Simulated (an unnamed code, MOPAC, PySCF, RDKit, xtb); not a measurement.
Noncovalent pair: GeH3I (SMILES [GeH3][I]) (first 5 atoms) with CH4 (SMILES C); geometry from B3LYP-D3(BJ)/def2-TZVP, rigid monomers moved along the line of their centres of mass till Ge1···C6 is 3.51 Å.
(charge 0, multiplicity 1):
```xyz
10

Ge    -0.96600     1.13646     0.75836
I      0.21708    -0.99698     0.05100
H      0.06753     2.02845     1.45395
H     -1.50920     1.79795    -0.51394
H     -2.09979     0.74161     1.71024
C      0.06128    -0.04571     3.89734
H      0.44129    -0.63477     3.06406
H      0.44028    -0.45382     4.83322
H      0.39057     0.98756     3.79449
H     -1.02746    -0.08236     3.90147
```

| level | interaction energy (meV) | cost |
|---|---|---|
| UFF | -24.5 | - |
| GFN-FF | -34.0 | - |
| AM1 | 32.5 | - |
| PM3 | 127.0 | - |
| PM6 | 16.0 | - |
| PM7 | -24.0 | - |
| GFN1-xTB | -4.3 | - |
| GFN2-xTB | -49.2 | - |
| HF/STO-3G (no counterpoise) | 83.7 | - |
| HF/3-21G (no counterpoise) | 72.2 | - |
| HF/def2-SVPD | 147.7 | - |
| HF/def2-TZVPPD | 144.2 | - |
| PBE/def2-TZVPPD | 46.3 | ×1 |
| PBE-D3(BJ)/def2-TZVPPD | -27.6 | ×1 |
| PBE-D4/def2-TZVPPD | -23.7 | ×1 |
| r2SCAN/def2-TZVPPD | 21.2 | ×2 |
| r2SCAN-D3(BJ)/def2-TZVPPD | -6.4 | ×2 |
| r2SCAN-D4/def2-TZVPPD | -0.5 | ×2 |
| B3LYP/3-21G (no counterpoise) | 21.2 | - |
| B3LYP/def2-TZVPPD | 100.2 | ×1 |
| B3LYP-D3(BJ)/def2-TZVPPD | -27.3 | ×1 |
| B3LYP-D4/def2-TZVPPD | -9.8 | ×1 |
| PBE0/def2-TZVPPD | 44.4 | ×2 |
| PBE0-D3(BJ)/def2-TZVPPD | -27.6 | ×2 |
| PBE0-D4/def2-TZVPPD | -19.7 | ×2 |
| wB97X-V/def2-TZVPPD | -12.9 | ×3 |
| wB97M-V/def2-TZVPPD | -19.1 | ×4 |
| MP2/def2-SVPD | 26.6 | - |
| MP2/def2-TZVPPD | 2.7 | ×0.8 |
| MP2/CBS(def2-SVPD, def2-TZVPPD) | -5.9 | - |
| SCS-MP2/def2-SVPD | 56.0 | - |
| SCS-MP2/def2-TZVPPD | 35.3 | - |
| CCSD/def2-SVPD | 45.7 | - |
| CCSD(T)/def2-SVPD | 31.0 | ×4 |
| MP2/CBS(def2-SVPD, def2-TZVPPD) + ΔCCSD(T)/def2-SVPD | -1.4 | ×5 |

The rows run from -49.2 (GFN2-xTB) to 147.7 meV (HF/def2-SVPD). In def2-SVPD the value moves HF 147.7, MP2 26.6, CCSD 45.7, CCSD(T) 31.0, a shift of -116.6 from HF to CCSD(T). From def2-SVPD to def2-TZVPPD MP2 changes by -23.9. The dispersion term adds -73.9 in PBE-D3(BJ), -70.0 in PBE-D4, -27.6 in r2SCAN-D3(BJ). The 6 functionals in def2-TZVPPD without D3 or D4 span 119.3, from wB97M-V to B3LYP.

Monomers are frozen at their geometry in the pair; levels with a basis set take the counterpoise correction. Rows marked so take none. RDKit's UFF carries no charges.

Frozen-core correlation. Filled d and f shells under p-block atoms count as core. CBS(a, b) extrapolates the correlation energy as X⁻³ and adds the Hartree–Fock energy of set b. Rows in 3-21G, STO-3G carry no dispersion term and start afresh at each structure; the Pople sets are all-electron and without relativity. The state reached by AM1, PM3, PM6, PM7 isn't checked; PM7 holds dispersion and hydrogen-bond terms.

Run with the unnamed code (Gaussian orbitals); MOPAC for AM1, PM3, PM6, PM7 (differences of heats of formation); PySCF for 3-21G rows, STO-3G rows, the dispersion terms; RDKit for the force fields; xtb for the GFN methods. Each number belongs to the level named beside it. In def2 rows elements past Kr take small-core potentials, without spin–orbit coupling.

Costs are rough ratios of core time to PBE/def2-TZVPPD (about 8 s over the structures, on one shared machine); a dash marks a level with no comparable run of its own.

The unnamed code is a program for electronic structure.
